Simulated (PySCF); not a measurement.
# Ac⁷⁷⁺ (actinium, charge +77): Hartree-Fock from Schrödinger to Dirac-Coulomb-Breit

Occupied: 1s1/2, 2s1/2, 2p1/2, 2p3/2, 3s1/2. Hartree-Fock calculated with PySCF 2.14 in an uncontracted even-tempered set (16 s from 14 bohr⁻², ratio 2.7; 14 p from 16 bohr⁻², ratio 2.7), Gaussian nucleus throughout. NR is non-relativistic, sf-X2C the spin-free one-electron X2C Hamiltonian, X2C adds the bare one-electron spin-orbit term, X2C-SNSO screens it by Boettger's factors, DC is four-component Dirac-Coulomb, and the Gaunt and Breit terms are added at first order (total energies over the DC spinors, levels after relaxing the spinors in that mean field). QED terms are absent. Levels marked empty are virtual spinors of this ion; the basis has s and p functions only, so 3d, which can lie below the n = 4 levels, is absent.

| Hamiltonian | E (hartree) |
| --- | --- |
| NR | -15800.6727 |
| sf-X2C | -17570.2262 |
| X2C | -17624.9026 |
| X2C-SNSO | -17622.1638 |
| DC | -17633.8330 |
| DC+Gaunt | -17606.3634 |
| DC+Breit | -17608.7154 |

```json
{"level (eV)": "1s1/2", "NR": "-101624.0", "sf-X2C": "-114939.0", "X2C": "-114889.4", "X2C-SNSO": "-114891.9", "DC": "-115064.7", "DC+Gaunt": "-114619.1", "DC+Breit": "-114648.1"}
{"level (eV)": "2s1/2", "NR": "-23202.1", "sf-X2C": "-27106.5", "X2C": "-27094.1", "X2C-SNSO": "-27094.7", "DC": "-27122.6", "DC+Gaunt": "-27070.2", "DC+Breit": "-27074.5"}
{"level (eV)": "2p1/2", "NR": "-22718.5", "sf-X2C": "-23965.5", "X2C": "-26495.2", "X2C-SNSO": "-26421.5", "DC": "-26446.0", "DC+Gaunt": "-26356.3", "DC+Breit": "-26364.3"}
{"level (eV)": "2p3/2", "NR": "-22718.5", "sf-X2C": "-23965.5", "X2C": "-23059.7", "X2C-SNSO": "-23078.5", "DC": "-23095.9", "DC+Gaunt": "-23040.5", "DC+Breit": "-23048.7"}
{"level (eV)": "3s1/2", "NR": "-9796.0", "sf-X2C": "-11034.1", "X2C": "-11031.9", "X2C-SNSO": "-11032.1", "DC": "-11038.9", "DC+Gaunt": "-11024.7", "DC+Breit": "-11026.5"}
{"level (eV)": "3p1/2 (empty)", "NR": "-9508.1", "sf-X2C": "-10013.8", "X2C": "-10692.3", "X2C-SNSO": "-10672.9", "DC": "-10679.4", "DC+Gaunt": "-10656.3", "DC+Breit": "-10659.2"}
{"level (eV)": "3p3/2 (empty)", "NR": "-9508.1", "sf-X2C": "-10013.8", "X2C": "-9764.8", "X2C-SNSO": "-9770.0", "DC": "-9773.8", "DC+Gaunt": "-9759.4", "DC+Breit": "-9762.4"}
{"level (eV)": "4s1/2 (empty)", "NR": "-5315.2", "sf-X2C": "-5815.2", "X2C": "-5814.4", "X2C-SNSO": "-5814.4", "DC": "-5816.9", "DC+Gaunt": "-5811.7", "DC+Breit": "-5812.5"}
```

Question: How large are the two-electron picture-change error of X2C and the Breit correction in the total energy?

Answer: X2C-1e lies 8.9304 hartree above Dirac-Coulomb; Gaunt adds 27.4695 and the full Breit term 25.1176 hartree.

```json
{"interval (eV)": "2p3/2 − 2p1/2", "X2C": "3436", "X2C-SNSO": "3343", "DC": "3350", "DC+Gaunt": "3316", "DC+Breit": "3316"}
{"interval (eV)": "3p3/2 − 3p1/2", "X2C": "927.5", "X2C-SNSO": "902.9", "DC": "905.6", "DC+Gaunt": "896.9", "DC+Breit": "896.8"}
```

Weight of the small component: 1s1/2 0.118, 2s1/2 0.0283, 2p1/2 0.0282, 2p3/2 0.0244, 3s1/2 0.0111, 3p1/2 0.0110, 3p3/2 0.00998, 4s1/2 0.00537.

Koopmans' value for the highest occupied level at DC+Breit: 11026.5 eV, against an ionisation energy of 11030 ± 120 eV (theoretical estimate listed by NIST; NIST Atomic Spectra Database, ionization energies); the former lacks relaxation, correlation, QED and recoil.

The whole ladder took 61 s of wall time on 1 thread of Intel(R) Xeon(R) 6975P-C (shared host), launched as `OMP_NUM_THREADS=1 python relrun2.py TASK.json OUT` (a driver that calls PySCF for each Hamiltonian).

Dirac-Coulomb iterations, started from the X2C spinors:

```
with_ssss True, with_gaunt False, with_breit False
light speed = 137.03599967994
init E= -17442.7127106348
cycle= 1 E= -17633.8274098105  delta_E= -191  |g|= 6.03  |ddm|= 0.308
cycle= 2 E= -17633.832956836  delta_E= -0.00555  |g|= 0.072  |ddm|= 0.0166
cycle= 3 E= -17633.8329605744  delta_E= -3.74e-06  |g|= 0.0017  |ddm|= 0.00064
cycle= 4 E= -17633.8329605767  delta_E= -2.26e-09  |g|= 9.61e-06  |ddm|= 1.3e-05
```
